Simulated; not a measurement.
A structure drawn as `CCC[SiH2]S`, with this starting geometry:

Cartesian coordinates in Å:
```
C -1.769 -0.017 -1.390
C -0.741 0.382 -0.277
C 0.566 -0.469 -0.332
Si 1.812 -0.012 0.838
S 1.205 -0.437 2.852
H -2.041 -1.108 -1.191
H -2.680 0.561 -1.281
H -1.372 0.054 -2.355
H -0.537 1.471 -0.391
H -1.221 0.306 0.721
H 0.962 -0.348 -1.339
H 0.259 -1.504 -0.211
H 3.131 -0.828 0.654
H 2.202 1.451 0.816
H 0.225 0.498 2.885
```

Charge 0, multiplicity 1.

(1) Relax it with the program at PBE-D4/def2-SVP and then PBE0-D4/def2-TZVP. Is the drawn bonding still there?

(2) Give the relaxed structure. (An estimate is asked.)

Atoms count as bonded under 1.1 times the sum of their covalent radii (H–H under 0.85 Å, pairs among N, O and F under 1.55 Å), and a drawn bond as lost past 1.3 times.

## Answers

(1) Yes, every drawn bond is still there and no new one forms.

(2) The calculation gave: 
Z-matrix (Å, degrees):
```
C
C 1 1.520
H 1 1.093 2 111.0
H 1 1.093 2 110.9 3 119.5
H 1 1.093 2 111.5 3 -120.3
C 2 1.526 1 112.9 3 -60.1
H 2 1.096 1 109.4 3 62.3
H 2 1.096 1 109.2 3 178.1
Si 6 1.871 2 114.3 1 178.3
H 6 1.096 2 110.2 1 -59.5
H 6 1.098 2 110.1 1 57.5
S 9 2.144 6 112.9 2 60.3
H 9 1.485 6 111.2 2 176.6
H 9 1.489 6 109.7 2 -62.1
H 12 1.344 9 94.7 6 -67.9
```
No frequency check was run.

Wall time of a run on this molecule (15 atoms): PBE0-D4/def2-TZVP relaxation, 12 s. It ran on one NVIDIA H100 GPU, with 2 threads of AMD EPYC 7R13. The host and GPU were shared, and the program was a development build.
